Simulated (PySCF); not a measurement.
Someone meant to run PySCF with M062X/6-31G* on C4H9 (SMILES [CH2]C(C)C), doublet, at a GFN2-xTB geometry.

The PySCF input:
```python
from pyscf import gto, scf, dft

mol = gto.Mole()
mol.atom = '''
    C    -0.060169    1.442500    0.279619
    C    -0.083907    0.111465   -0.354295
    C    -1.183811   -0.772751    0.229695
    C     1.287393   -0.585808   -0.202734
    H     0.494164    2.244515   -0.168107
    H    -0.483708    1.594878    1.252763
    H    -0.255200    0.231686   -1.433971
    H    -1.199338   -1.741761   -0.264301
    H    -2.156534   -0.303929    0.100393
    H    -1.016111   -0.930935    1.292825
    H     1.276518   -1.547278   -0.711090
    H     2.075061    0.028341   -0.631821
    H     1.508112   -0.747950    0.849593
'''
mol.basis = '6-31g*'
mol.charge = 0
mol.spin = 1
mol.verbose = 4
mol.build()

mf = dft.UKS(mol)
mf0 = mf
mf = mf0.density_fit(auxbasis='def2-universal-jkfit')
mf0.xc = 'm062x'
mf.kernel()
```

It wrote (shortened):

```
PySCF version 2.14.0

[INPUT] verbose = 4
[INPUT] num. atoms = 13
[INPUT] num. electrons = 33
[INPUT] charge = 0
[INPUT] spin (= nelec alpha-beta = 2S) = 1
[INPUT] symmetry False subgroup None
[INPUT] Mole.unit = angstrom
[INPUT] Symbol           X                Y                Z      unit          X                Y                Z       unit  Magmom
[INPUT]  1 C     -0.060169000000   1.442500000000   0.279619000000 AA   -0.113702931189   2.725929934685   0.528403329225 Bohr   0.0
[INPUT]  2 C     -0.083907000000   0.111465000000  -0.354295000000 AA   -0.158561249934   0.210638322475  -0.669520517303 Bohr   0.0
[INPUT]  3 C     -1.183811000000  -0.772751000000   0.229695000000 AA   -2.237078573247  -1.460287752484   0.434060642182 Bohr   0.0
[INPUT]  4 C      1.287393000000  -0.585808000000  -0.202734000000 AA    2.432820184682  -1.107016681579  -0.383111736138 Bohr   0.0
[INPUT]  5 H      0.494164000000   2.244515000000  -0.168107000000 AA    0.933834620620   4.241518632478  -0.317676189622 Bohr   0.0
[INPUT]  6 H     -0.483708000000   1.594878000000   1.252763000000 AA   -0.914075644261   3.013882622094   2.367378968989 Bohr   0.0
[INPUT]  7 H     -0.255200000000   0.231686000000  -1.433971000000 AA   -0.482258106989   0.437823086896  -2.709812460569 Bohr   0.0
[INPUT]  8 H     -1.199338000000  -1.741761000000  -0.264301000000 AA   -2.266420350784  -3.291451264449  -0.499456504449 Bohr   0.0
[INPUT]  9 H     -2.156534000000  -0.303929000000   0.100393000000 AA   -4.075258638313  -0.574342571313   0.189715274823 Bohr   0.0
[INPUT] 10 H     -1.016111000000  -0.930935000000   1.292825000000 AA   -1.920171502158  -1.759212189772   2.443085176991 Bohr   0.0
[INPUT] 11 H      1.276518000000  -1.547278000000  -0.711090000000 AA    2.412269413078  -2.923931658565  -1.343765349917 Bohr   0.0
[INPUT] 12 H      2.075061000000   0.028341000000  -0.631821000000 AA    3.921296981766   0.053556728096  -1.193968649749 Bohr   0.0
[INPUT] 13 H      1.508112000000  -0.747950000000   0.849593000000 AA    2.849918645170  -1.413420654868   1.605498087348 Bohr   0.0

nuclear repulsion = 127.178199527309
number of shells = 42
number of NR pGTOs = 144
number of NR cGTOs = 74
basis = 6-31g*
ecp = {}

******** <class 'pyscf.df.df_jk.DFUKS'> ********
method = DFUKS
initial guess = minao
damping factor = 0
level_shift factor = 0
DIIS = <class 'pyscf.scf.diis.CDIIS'>
diis_start_cycle = 1
diis_space = 8
diis_damp = 0
SCF conv_tol = 1e-09
SCF conv_tol_grad = None
SCF max_cycles = 50
direct_scf = False
number electrons alpha = 17  beta = 16
XC library pyscf.dft.libxc version 7.1.2
    S. Lehtola, C. Steigemann, M. J. T. Oliveira, and M. A. L. Marques,  SoftwareX 7, 1–5 (2018)
XC functionals = LDA,VWN
    P. A. M. Dirac,  Math. Proc. Cambridge Philos. Soc. 26, 376 (1930)
    F. Bloch,  Z. Phys. 57, 545 (1929)
    S. H. Vosko, L. Wilk, and M. Nusair,  Can. J. Phys. 58, 1200 (1980)
radial grids:
    Treutler-Ahlrichs [JCP 102, 346 (1995); DOI:10.1063/1.469408] (M4) radial grids

becke partition: Becke, JCP 88, 2547 (1988); DOI:10.1063/1.454033
pruning grids: <function nwchem_prune>
grids dens level: 3
symmetrized grids: False
atomic radii adjust function: <function treutler_atomic_radii_adjust>
small_rho_cutoff = 0
Set gradient conv threshold to 3.16228e-05
tot grids = 144744
init E= -156.223698540822

cycle= 1 E= -156.142408369921  delta_E= 0.0813  |g|= 0.415  |ddm|= 2.12
cycle= 2 E= -156.024905393669  delta_E= 0.118  |g|= 0.621  |ddm|= 1.15
cycle= 3 E= -156.239130775973  delta_E= -0.214  |g|= 0.0412  |ddm|= 0.73
cycle= 4 E= -156.239832526976  delta_E= -0.000702  |g|= 0.0182  |ddm|= 0.0623
cycle= 5 E= -156.239994098086  delta_E= -0.000162  |g|= 0.00396  |ddm|= 0.0188
cycle= 6 E= -156.240002045878  delta_E= -7.95e-06  |g|= 0.00101  |ddm|= 0.00572
cycle= 7 E= -156.240002542  delta_E= -4.96e-07  |g|= 0.000529  |ddm|= 0.0017
cycle= 8 E= -156.240002674004  delta_E= -1.32e-07  |g|= 0.00019  |ddm|= 0.000628
cycle= 9 E= -156.240002694069  delta_E= -2.01e-08  |g|= 2.15e-05  |ddm|= 0.00026
cycle= 10 E= -156.240002694285  delta_E= -2.16e-10  |g|= 1.15e-05  |ddm|= 3.34e-05
Extra cycle  E= -156.240002694188  delta_E= 9.75e-11  |g|= 1.8e-05  |ddm|= 3.02e-05
converged SCF energy = -156.240002694188  <S^2> = 0.75223166  2S+1 = 2.0022304
```

Task: Find the mistake and give the fix.

Result: xc was set on the first object after density_fit() had made a second one. The run ends without an error, but with the wrong result: -156.24000 Eh against -157.68454 Eh for the correct input (906.5 kcal/mol). Signs: functional in use LDA,VWN in place of m062x. Mend: set xc on the object whose kernel() is called, or ahead of density_fit(). The correct input below takes the first way and also leaves out density fitting, so its energy is that of plain UKS.
```diff
 mf = dft.UKS(mol)
-mf0 = mf
-mf = mf0.density_fit(auxbasis='def2-universal-jkfit')
-mf0.xc = 'm062x'
+mf.xc = 'm062x'
 mf.kernel()
```
